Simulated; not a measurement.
The numbers below are computed, except where a source is named.
Ionisation ladder of astatine, from At LXVII to At LXXXV. Each ion is in the ground configuration listed by NIST, and IE = E(next ion) - E(this ion), with E = 0 for the bare nucleus. Code: a radial shooting solver on a logarithmic mesh with Libxc functionals. Model: scalar-relativistic Kohn-Sham, PBE, spin-unpolarised, spherical densities, point nucleus.

| species | configuration | IE, Delta-SCF (eV) | -e(HOMO) (eV) | HOMO | IE, NIST (eV) | kind | error (eV) |
|---|---|---|---|---|---|---|---|
| At LXVII | [Ar] 3d1 | 7489.3 | 7409.2 | 3d | 7570 | theory | -80.7 |
| At LXVIII | [Ar] | 8232.2 | 8162.8 | 3p | 8030 | theory | +202.2 |
| At LXIX | [Ne] 3s2 3p5 | 8382.1 | 8312.3 | 3p | 8180 | theory | +202.1 |
| At LXX | [Ne] 3s2 3p4 | 8532.4 | 8462.2 | 3p | 8330 | theory | +202.4 |
| At LXXI | [Ne] 3s2 3p3 | 8682.9 | 8612.4 | 3p | 8480 | theory | +202.9 |
| At LXXII | [Ne] 3s2 3p2 | 8833.5 | 8762.7 | 3p | 9330 | theory | -496.5 |
| At LXXIII | [Ne] 3s2 3p1 | 8983.7 | 8912.8 | 3p | 9500 | theory | -516.3 |
| At LXXIV | [Ne] 3s2 | 9878.5 | 9808.3 | 3s | 9830 | theory | +48.5 |
| At LXXV | [Ne] 3s1 | 10026.5 | 9955.3 | 3s | 9990 | theory | +36.5 |
| At LXXVI | [Ne] | 21968 | 21776 | 2p | 21210 | theory | +758.4 |
| At LXXVII | [He] 2s2 2p5 | 22378 | 22184 | 2p | 21600 | theory | +778.2 |
| At LXXVIII | [He] 2s2 2p4 | 22790 | 22594 | 2p | 22030 | theory | +759.6 |
| At LXXIX | [He] 2s2 2p3 | 23202 | 23005 | 2p | 22420 | theory | +782.3 |
| At LXXX | [He] 2s2 2p2 | 23615 | 23418 | 2p | 25580 | theory | -1964.6 |
| At LXXXI | [He] 2s2 2p1 | 24028 | 23830 | 2p | 26090 | theory | -2062.2 |
| At LXXXII | [He] 2s2 | 26848 | 26672 | 2s | 26730 | theory | +117.5 |
| At LXXXIII | [He] 2s1 | 27205 | 27032 | 2s | 27139.0 | theory | +65.8 |
| At LXXXIV | [He] | 108607 | 107841 | 1s | 107930.0 | theory | +676.7 |
| At LXXXV | 1s1 | 110037 | 109361 | 1s | 109887 | theory | +149.3 |

Reference values: NIST Atomic Spectra Database (exp. = measured, semi-emp. = semi-empirical, theory = theoretical value adopted there). Errors are taken from the NIST values before rounding. The ionisation energy per charge of the ion left behind rises most, in proportion, at At LXXXIV ([He]), from 327.77 to 1292.9 eV. Spin polarisation and multiplet splitting are left out, so open shells lie too high by an amount that depends on their filling. Spin-orbit splitting is averaged out at the scalar-relativistic level. Nuclear size, the Breit interaction and QED, all absent here, shift the 1s and 2s values of heavy ions.

Beside tabulated values, note that spin-unpolarised runs miss the spin-polarisation part of the exchange energy of open shells, and scalar-relativistic runs lack spin-orbit coupling.

Time and hardware: 19 timed runs behind this needed 0.02 to 0.08 s of wall time each (median 0.05 s), on one thread (processor not recorded).
